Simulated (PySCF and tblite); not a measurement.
Values are calculated unless marked as measured or tabulated.
C₈H₁₁N, numbered as in [CH3:1][NH:2][CH2:3][c:4]1[cH:5][cH:6][cH:7][cH:8][cH:9]1.

Level: PBE0-D3(BJ)/pcSseg-1 (IEF-PCM, chloroform)//GFN2-xTB, thermal terms from GFN2-xTB, symmetry numbers and mirror pairs counted. Conformers within 3 kcal/mol (GFN2-xTB free energy) were kept, 8 at most. Codes: tblite and PySCF.

An NOE distance is ⟨r⁻⁶⟩^(−1/6) over all pairs of like atoms and, for the average, over conformers.

Torsions listed: C1–N2–C3–C4, N2–C3–C4–C5. Of a mirror pair one member is shown.

```
conformer        shape  weight %
        1   -70°, 136°      47.9
        2  -179°, 142°      35.4
        3   -66°, 100°      16.6
```

Problem. Which H–H contacts under 3.5 Å would NOEs report (pairs on one atom left out) at 298.15 K?

Solution. 
```csv
pair,in 1 (Å),in 2 (Å),in 3 (Å),average (Å)
H2 ··· H3,2.37,2.63,2.55,2.47
H6/H8 ··· H7,2.47,2.47,2.47,2.47
H1 ··· H2,2.50,2.51,2.50,2.51
H5/H9 ··· H6/H8,2.76,2.76,2.75,2.76
H3 ··· H5/H9,2.78,2.80,2.73,2.78
H1 ··· H3,3.09,2.82,3.03,2.96
H2 ··· H5/H9,3.72,3.07,2.97,3.25
```

Longer pairs under the limit may be missing.

Run time: the run behind this (20 atoms in its input) took 6.2 min (wall time) on one thread of Arm Neoverse V1. The host was shared with other jobs, which can slow a run.
